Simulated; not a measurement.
Correlation energies from several functionals, in hartree. Species: V5+ [Ar]; Lr2+ [Rn] 5f14 7s1. All-electron calculation, non-relativistic Kohn-Sham, exchange-only B88, spin-polarised, spherical densities, point nucleus. Program: a radial shooting solver on a logarithmic mesh with Libxc functionals. Every spin shell is full or empty, so the densities are truly spherical. Functionals are evaluated on that one density, not self-consistently.

| functional | V5+ | Lr2+ |
|---|---|---|
| PW92 | -1.6180 | -11.005 |
| VWN5 | -1.6257 | -11.048 |
| Wigner | -0.96143 | -5.4787 |
| Chachiyo | -1.5927 | -10.896 |
| PBE | -0.77505 | -6.6288 |
| PBEsol | -0.89977 | -7.3751 |
| PW91 | -0.85629 | -7.0902 |
| AM05 | -1.4753 | -10.429 |
| OP (B88) | -0.81039 | -5.5716 |
| TPSS | -0.77957 | -6.6237 |
| revTPSS | -0.79393 | -6.6686 |
| r2SCAN | -0.76743 | -6.7005 |

Cost: of two timed runs behind this, the shorter took 0.17 s of wall time and the longer 0.51 s, on one thread (processor not recorded).
